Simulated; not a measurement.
The numbers below are computed, except where a source is named.
The astatine ion At10+, configuration [Xe] 4f14 5d7.

Level of theory: non-relativistic Kohn-Sham, TPSS, spin-polarised, spherical densities, point nucleus; open shells are filled with parallel spins first (spin-orbit coupling, left out, can overturn this in heavy ions); meta-GGA in the generalised Kohn-Sham scheme; relativity is left out, which matters for an element this heavy (a radial shooting solver on a logarithmic mesh with Libxc functionals).

Energy parts (hartree):
total: -21242.7834
kinetic: 21238.3875
electron-nucleus: -50074.7165
Hartree: 7971.8303
exchange-correlation: -378.2847

Orbitals (lengths in bohr, moments of r in powers of bohr):
\begin{tabular}{lrrrr}
orbital & occ. & eigenvalue (hartree) & <r> & <r^2> \\ \hline
1s down & 1 & -3136.993 & 0.01780 & 0.0004231 \\
1s up & 1 & -3136.992 & 0.01780 & 0.0004231 \\
2s up & 1 & -538.0907 & 0.07473 & 0.006541 \\
2s down & 1 & -538.0714 & 0.07473 & 0.006541 \\
2p up & 3 & -519.0094 & 0.06309 & 0.004816 \\
2p down & 3 & -518.9951 & 0.06309 & 0.004816 \\
3s up & 1 & -134.9084 & 0.1873 & 0.03995 \\
3s down & 1 & -134.9023 & 0.1873 & 0.03994 \\
3p up & 3 & -125.7753 & 0.1781 & 0.03663 \\
3p down & 3 & -125.7684 & 0.1781 & 0.03662 \\
3d up & 5 & -108.7915 & 0.1549 & 0.02797 \\
3d down & 5 & -108.7778 & 0.1549 & 0.02797 \\
4s up & 1 & -35.60019 & 0.4059 & 0.1853 \\
4s down & 1 & -35.59020 & 0.4059 & 0.1853 \\
4p up & 3 & -31.51796 & 0.4075 & 0.1881 \\
4p down & 3 & -31.50593 & 0.4075 & 0.1881 \\
4d up & 5 & -23.97870 & 0.4087 & 0.1921 \\
4d down & 5 & -23.96154 & 0.4086 & 0.1919 \\
4f up & 7 & -13.69817 & 0.4080 & 0.1965 \\
4f down & 7 & -13.67630 & 0.4075 & 0.1958 \\
5s up & 1 & -10.93384 & 0.8629 & 0.8290 \\
5s down & 1 & -10.81907 & 0.8614 & 0.8267 \\
5p up & 3 & -9.45262 & 0.9055 & 0.9161 \\
5p down & 3 & -9.33403 & 0.9046 & 0.9149 \\
5d up & 5 & -6.90756 & 1.018 & 1.166 \\
5d down & 2 & -6.78824 & 1.020 & 1.172 \\
6s up & 0 & -4.77727 & 1.689 & 3.155 \\
6s down & 0 & -4.72572 & 1.699 & 3.192 \\
6p up & 0 & -4.25003 & 1.805 & 3.608 \\
6p down & 0 & -4.20561 & 1.816 & 3.649 \\
\end{tabular}

The highest occupied level is 5d down at -184.72 eV. For comparison, the ionisation energy in NIST's Atomic Spectra Database is 192 eV (theoretical). In exact Kohn-Sham theory the highest level is minus the ionisation energy, but local and semilocal functionals leave it too shallow, through self-interaction and a potential that decays too fast; potentials with the right tail come closer. The density falls to 0.001 e/bohr^3 at r = 2.33 bohr. Spin moment in Bohr magnetons: 3. The electron density at the nucleus is 4.42e+05 e/bohr^3. Summed over all electrons, <r^2> = 22.11 bohr^2, which gives a Langevin (diamagnetic) susceptibility term of -17.5 x 10^-6 cm^3/mol. The spin density at the nucleus is -2.960 e/bohr^3 (1s -0.010, 2s -0.814, 3s -0.532, 4s 1.115, 5s -2.719).

Run time: the calculation behind this took 0.24 s of wall time on one thread (processor not recorded).
